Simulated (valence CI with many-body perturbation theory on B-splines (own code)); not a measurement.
Energy levels of Rn⁵³⁺

Computed by configuration interaction combined with many-body perturbation theory (CI+MBPT): five valence electrons over a frozen Dirac-Fock core [Ar] 3d10, a basis of 9 s, 9 p, 8 d, 6 f, 3 g, 1 h functions for each j, with the one-electron correlation potential Σ1, the two-electron term Σ2, the three-electron term Σ3, Breit, model QED; selected CI, second order for the rest, scaled by the run's own slope (own B-spline code, finite nucleus).

The last digits are not significant, and no measured levels were compared; by estimate large intervals hold to a few tenths of a per cent, small ones and those within an open d or f shell to about a per cent. Among the levels kept, up to 670 cm⁻¹ of a level comes from second order outside the variational space, and about a tenth of that is noise between levels of different J, which matters for small intervals.

Levels 1 to 35 of 35, with energies above the lowest level, (4s^2 4p1/2^2 4p3/2) J=3/2. "Leading %" is the weight of the configuration and term that name the level; weights of strongly mixed levels are sums over their largest components and can fall short, so below about 35 % the name and the second component can differ from the true leading terms, or belong to a minority configuration. In the jj column 3d3/2^4 stands for four electrons in 3d with j = 3/2.

```tsv
No.	Configuration	Term	J	E (× 10³ cm⁻¹)	Leading %	g	Leading jj
1	4s2 4p3	2P°	3/2	0.00	48	1.345	4s^2 4p1/2^2 4p3/2 (99 %)
2	4s2 4p2 4d	2D	3/2	1594.1	41	0.784	4s^2 4p1/2^2 4d3/2 (99 %)
3	4s2 4p3	4S°	3/2	1665.5	55	1.458	4s^2 4p1/2 4p3/2^2 (99 %)
4	4s2 4p3	2D°	5/2	1719.4	99	1.193	4s^2 4p1/2 4p3/2^2 (99 %)
5	4s2 4p3	2P°	1/2	1788.5	99	0.655	4s^2 4p1/2 4p3/2^2 (99 %)
6	4s2 4p2 4d	2D	5/2	2024.6	33	1.202	4s^2 4p1/2^2 4d5/2 (98 %)
7	4s 4p4	4P	5/2	2723.5	68	1.466	4s 4p1/2^2 4p3/2^2 (95 %)
8	4s 4p4	2S	1/2	2875.0	60	2.058	4s 4p1/2^2 4p3/2^2 (94 %)
9	4s 4p4	2P	3/2	2890.9	44	1.176	4s 4p1/2^2 4p3/2^2 (89 %)
10	4s2 4p2 4d	4F	5/2	3249.8	46	0.959	4s^2 4p1/2 4p3/2 4d3/2 (98 %)
11	4s2 4p2 4d	4F	3/2	3257.1	39	0.901	4s^2 4p1/2 4p3/2 4d3/2 (98 %)
12	4s2 4p2 4d	4D	1/2	3258.0	80	0.191	4s^2 4p1/2 4p3/2 4d3/2 (99 %)
13	4s2 4p2 4d	2G	7/2	3305.7	52	1.027	4s^2 4p1/2 4p3/2 4d3/2 (98 %)
14	4s2 4p2 4d	2D	5/2	3452.9	37	1.166	4s^2 4p1/2 4p3/2 4d3/2 (94 %)
15	4s2 4p3	2P°	3/2	3463.9	51	1.311	4s^2 4p3/2^3 (99 %)
16	4s2 4p2 4d	2D	3/2	3471.2	35	1.195	4s^2 4p1/2 4p3/2 4d3/2 (91 %)
17	4s2 4p2 4d	2P	1/2	3480.2	38	1.700	4s^2 4p1/2 4p3/2 4d3/2 (95 %)
18	4s2 4p2 4d	4D	7/2	3609.7	48	1.308	4s^2 4p1/2 4p3/2 4d5/2 (99 %)
19	4s2 4p2 4d	2G	9/2	3671.2	63	1.186	4s^2 4p1/2 4p3/2 4d5/2 (99 %)
20	4s2 4p2 4d	2P	3/2	3671.5	46	1.351	4s^2 4p1/2 4p3/2 4d5/2 (96 %)
21	4s2 4p2 4d	2F	5/2	3692.0	36	1.123	4s^2 4p1/2 4p3/2 4d5/2 (96 %)
22	4s2 4p2 4f	2F°	5/2	3783.7	39	0.847	4s^2 4p1/2^2 4f5/2 (97 %)
23	4s2 4p2 4d	2D	5/2	3800.1	38	1.276	4s^2 4p1/2 4p3/2 4d5/2 (95 %)
24	4s2 4p2 4d	2F	7/2	3808.5	61	1.127	4s^2 4p1/2 4p3/2 4d5/2 (96 %)
25	4s2 4p2 4d	2D	3/2	3834.4	61	0.933	4s^2 4p1/2 4p3/2 4d5/2 (97 %)
26	4s2 4p2 4d	2P	1/2	3849.5	55	1.214	4s^2 4p1/2 4p3/2 4d5/2 (96 %)
27	4s2 4p2 4f	2F°	7/2	3912.3	35	1.140	4s^2 4p1/2^2 4f7/2 (97 %)
28	4s 4p3 4d	4D°	5/2	4291.7	29	1.263	4s 4p1/2^2 4p3/2 4d3/2 (96 %)
29	4s 4p3 4d	4D°	3/2	4298.2	27	1.281	4s 4p1/2^2 4p3/2 4d3/2 (97 %)
30	4s 4p3 4d	4P°	1/2	4300.4	46	2.385	4s 4p1/2^2 4p3/2 4d3/2 (97 %)
31	4s 4p3 4d	4F°	7/2	4345.2	23	1.255	4s 4p1/2^2 4p3/2 4d3/2 (92 %)
32	4s 4p3 4d	2D°	3/2	4434.4	30	1.001	4s 4p1/2^2 4p3/2 4d3/2 (89 %)
33	4s 4p4	4P	3/2	4444.3	76	1.544	4s 4p1/2 4p3/2^3 (93 %)
34	4s 4p3 4d	4D°	1/2	4500.8	47	0.546	4s 4p1/2^2 4p3/2 4d3/2 (94 %)
35	4s 4p3 4d	2F°	5/2	4503.0	33	0.919	4s 4p1/2^2 4p3/2 4d3/2 (93 %)
```

The ionisation energy to 4s2 4p2 3P_0 of the next ion comes out as 3151.1 eV (NIST: 3149 ± 5 eV (theoretical)). All 35 levels together are meant to be complete up to 4519.0 × 10³ cm⁻¹.

Cost: the run behind this took 79 s of wall time on one thread of Arm Neoverse V1. The host was shared with other jobs, which can slow a run.
